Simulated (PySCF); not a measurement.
Spectroscopy problems

Method: NMR shieldings at PBE0/pcSseg-1/GIAO, GFN2-xTB geometry, in PySCF 2.14 (single conformer, no solvent model, relativity neglected, one averaged value for each set of equivalent atoms).

δ = σ(ref) − σ, references computed at the same level: TMS for ¹H (σref 31.72), ¹³C (σref 186.93). Where no couplings were computed, multiplicities follow the n + 1 count of equivalent neighbours, and m marks all less simple cases (inequivalent or close neighbours, rings, F or P nearby). Shifts are as computed. Against solution values, carbons near 30 ppm lie about +3 ppm off and those near 130 ppm about +5 ppm. Of 1211 compounds with measured shifts, 218 miss one by over three times the rms of a fit or turn the order of signals round; such compounds aren't used in these exercises. OH and NH positions are gas-phase values without hydrogen bonding to other molecules.

(1) C₇H₉N. ¹H NMR (600 MHz, computed): δ 7.79 (t, 1H), 7.16 (d, 2H), 2.71 (s, 6H). ¹³C{¹H} NMR (computed): δ 163.2 (C), 141.8 (CH), 124.3 (CH), 27.6 (CH3). What is it?

(2) C₇H₉N. ¹H NMR (300 MHz, computed): δ 3.88 (d, 1H), 2.61 (s, 3H), 2.06 (s, 3H), 1.69 (d, 1H), 0.17 (br s, 1H). ¹³C{¹H} NMR (computed): δ 87.1, 86.5, 83.5, 76.6, 44.5, 36.7, 4.6. What is it?

## Answers

(1) 2,6-Lutidine (Cc1cccc(C)n1). Rings plus π bonds: 4 (1 ring in the answer). 4 carbon signals for 7 carbons: some carbons are equivalent by symmetry or fast rotation. Carbon types of the structure: 2 × C, 3 × CH, 2 × CH3, which accounts for all hydrogens. δC 163.2: substituted aromatic carbon next to a ring nitrogen. δC 141.8, 124.3: aromatic CH. δC 27.6: methyl carbon on an aromatic ring; a saturated carbon with 1 carbon neighbour and no heteroatom attached. δH 2.71: hydrogen on a methyl carbon on an aromatic ring; benzylic-type position, deshielded by the ring.

This is the structure that produced the data.

(2) SMILES C#C[C@@H](C#CC)NC. Rings plus π bonds: 4 (no ring in the answer). 7 carbon signals for 7 carbons: no two carbons are equivalent. Carbon types of the structure: 3 × C, 2 × CH, 2 × CH3, leaving 1 H on heteroatoms. δC 87.1, 86.5, 83.5: alkyne carbon; sp carbons lie upfield of alkene carbons because the cylindrical π system leaves one tensor component strongly shielded. δC 76.6: terminal alkyne carbon; the triple bond shields along its axis, which puts it between sp3 and sp2 carbons. δC 44.5: propargylic sp3 CH bonded to N; pulled downfield by the heteroatom. δH 3.88: hydrogen on a propargylic sp3 CH bonded to N; its carbon carries N, which withdraws density.

The shifts were computed for this structure.

Cost: of two timed runs behind this (PBE0/pcSseg-1 NMR shielding; inputs of 17 atoms), the shorter took 25 s of wall time and the longer 31 s, on one thread of Arm Neoverse V2 (where recorded). Some hosts were shared, so the times are rough.
